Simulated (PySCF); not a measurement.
Metal–ligand bonds in Zn(OCH3)1–Y. Isolated molecules, 0 K electronic values unless said otherwise. One relaxed conformer stands for each flexible species; it need not be the lowest. Multiplicities are imposed; where one is given, others were not computed. Strings in code marks are SMILES.

The HOMO from two functionals at the same geometries (BP86-D3(BJ)/def2-SVP), both in PySCF: PBE-D3(BJ)/def2-TZVP and B3LYP-D3(BJ)/def2-TZVP. B3LYP has the VWN-RPA correlation part, as in Gaussian. 

```
species                    PBE-D3(BJ)/def2-TZVP (eV)
-------------------------  -------------------------
Y = Cl ([Zn(OCH3)(Cl)])                        -6.26
Y = Br ([Zn(OCH3)(Br)])                        -6.22
Y = NH2                                        -5.80
Y = CH3 ([Zn(OCH3)(CH3)])                      -5.63
```

Q: What does B3LYP-D3(BJ)/def2-TZVP give for each?

A: 
- Y = Cl ([Zn(OCH3)(Cl)]): -7.54
- Y = Br ([Zn(OCH3)(Br)]): -7.48
- Y = NH2: -7.00
- Y = CH3 ([Zn(OCH3)(CH3)]): -6.89
Over these rows, drawn at random from the members with no instability flagged (it was tested for open shells, ions and some series alone), PBE minus B3LYP-D3(BJ): mean +1.25 eV, from +1.20 eV to +1.28 eV.
